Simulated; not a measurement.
Trend from Tl to Rn: ionisation energy by Delta-SCF between NIST ground configurations, and size. Calculated with a radial shooting solver on a logarithmic mesh with Libxc functionals: scalar-relativistic Kohn-Sham, SCAN, spin-polarised, spherical densities, finite nucleus; open shells are filled with parallel spins first (spin-orbit coupling, left out, can overturn this in heavy ions); meta-GGA in the generalised Kohn-Sham scheme; Fermi nuclear charge, rms radius of each element as measured or else 0.836 A^(1/3) + 0.57 fm.

species	configuration	IE (eV)	NIST (eV)	kind	-e(HOMO) (eV)	outermost	<r> outermost (bohr)	r at 0.001 e/bohr^3 (bohr)
Tl	[Hg] 6p1	5.397	6.108	exp.	2.767 (6p)	6p	3.68	4.57
Pb	[Hg] 6p2	7.137	7.417	exp.	4.177 (6p)	6p	3.27	4.72
Bi	[Hg] 6p3	8.912	7.286	exp.	5.562 (6p)	6p	2.98	4.72
Po	[Hg] 6p4	8.176	8.418	exp.	5.005 (6p)	6p	2.83	4.70
At	[Hg] 6p5	9.967	9.318	exp.	6.455 (6p)	6p	2.64	4.64
Rn	[Rn]	11.863	10.749	exp.	8.054 (6p)	6p	2.46	4.55

Reference values: NIST Atomic Spectra Database (exp. = measured, semi-emp. = semi-empirical, theory = theoretical value adopted there). Open shells are spherical and high-spin; term and fine-structure splittings are not resolved. Spin-orbit splitting is averaged out at the scalar-relativistic level.

Run times: 12 timed runs behind this took 0.25 to 0.54 s of wall time each (median 0.36 s), on one thread (processor not recorded).
